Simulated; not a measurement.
The numbers below are computed, except where a source is named.
Excited configurations of Lr: one electron is placed in a higher orbital outside [Rn] 5f14 7s2. The ground configuration is [Rn] 5f14 7s2 7p1. Code: a radial shooting solver on a logarithmic mesh with Libxc functionals. Model: Dirac Kohn-Sham, PBE, spin-unpolarised, spherical densities, point nucleus; open shells fill j = l - 1/2 first. Excitation = E - E(ground); binding = E(ion) - E, where the ion is the core of charge +1; n* = 1/sqrt(2 binding) in atomic units, and the quantum defect is n - n*.

6d3/2: excitation (eV) -0.161; binding (eV) 4.866; quantum defect 4.328; eigenvalue (eV) -1.532; <r> (bohr) 3.129
6f5/2: excitation (eV) 3.781; binding (eV) 0.924; quantum defect 2.162; eigenvalue (eV) -0.429; <r> (bohr) 16.92
7d3/2: excitation (eV) 3.196; binding (eV) 1.508; quantum defect 3.996; eigenvalue (eV) -0.721; <r> (bohr) 11.27
7f5/2: excitation (eV) 4.058; binding (eV) 0.646; quantum defect 2.412; eigenvalue (eV) -0.367; <r> (bohr) 28.48

The Delta-SCF ionisation energy is 4.704 eV (NIST Atomic Spectra Database: 4.96 eV, measured). Self-interaction in the functional shifts the binding energies and quantum defects, so they are the method's values and not measured ones. Spin polarisation and multiplet splitting are left out, so open shells lie too high by an amount that depends on their filling. A negative excitation energy means that this level of theory puts the configuration below the NIST ground configuration.

Beside tabulated values, note that spin-unpolarised runs miss the spin-polarisation part of the exchange energy of open shells.

Time and hardware: 6 timed runs behind this took 0.24 to 0.34 s of wall time each (median 0.28 s), on one thread (processor not recorded).
